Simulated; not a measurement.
Reactions of `[CH3][Al]([F])[F]`.

Calculated with an electronic-structure code (gas phase, PBE0-D4/def2-TZVP geometries, no zero-point term in ΔE). CCSD(T)/CBS adds triple-zeta CCSD(T) − MP2 to the extrapolated MP2 energy (def2 sets, frozen cores). This one scheme is used for every species. DFT in def2-TZVPP. Elements past krypton have def2 core potentials. For Br, In outer-core shells are correlated without core-valence functions, which leaves a few kJ/mol of doubt a bond. Scalar relativity is left out up to krypton. One conformer a species, not always the lowest. Close contacts that the SMILES don't draw, and that count in the energies: F···Al 2.03 Å in `[F][Al]([F])[O]CC(F)(F)F`.

```
                                                                         reaction  r2SCAN-D4 (eV)  MP2/CBS(def2) (eV)  PBE-D4 (eV)
                      `[CH3][Al]([F])[F]` + `N=C=O` → `O=C=[N][Al]([F])[F]` + CH₄           -1.36               -1.41        -1.21
`[CH3][Al]([F])[F]` + `[OH][In]([Cl])[Br]` → `C[O][In]([Cl])[Br]` + `[F][AlH][F]`            1.17                1.22         1.14
                             `[CH3][Al]([F])[F]` + H₂O → `[OH][Al]([F])[F]` + CH₄           -1.34               -1.34        -1.21
                       `[CH3][Al]([F])[F]` + CH₃NH₂ → `C[NH][Al]([CH3])[F]` + H–F            1.01                0.97         0.95
            `[CH3][Al]([F])[F]` + `OCC(F)(F)F` → `[F][Al]([F])[O]CC(F)(F)F` + CH₄           -1.49               -1.45        -1.29
            `[CH3][Al]([F])[F]` + `C[NH][InH2]` → `C[N](C)[InH2]` + `[F][AlH][F]`            0.83                0.78         0.78
```

**Question.** Give the CCSD(T)/CBS values in the same order. (An estimate is asked.)

**Answer.** Computed: -1.37, 1.15, -1.30, 0.98, -1.44, 0.77 eV.

Largest T1 diagnostic: 0.018, for `N=C=O`.

Wall-clock times of runs on species here (2 to 12 atoms): PBE-D4/def2-TZVPP single point (16 runs), 0.2 to 14 s each on 2 to 4 threads, plus one NVIDIA H100 GPU for one of the runs; PBE0-D4/def2-TZVP vibrational analysis (15 runs), 0.8 s to 2.5 min each on 2 to 4 threads, plus one NVIDIA H100 GPU for one of the runs. They ran on AMD EPYC 7R13 or AMD EPYC 9R45 (where recorded). Some hosts and some GPUs were shared, and the program was a development build.
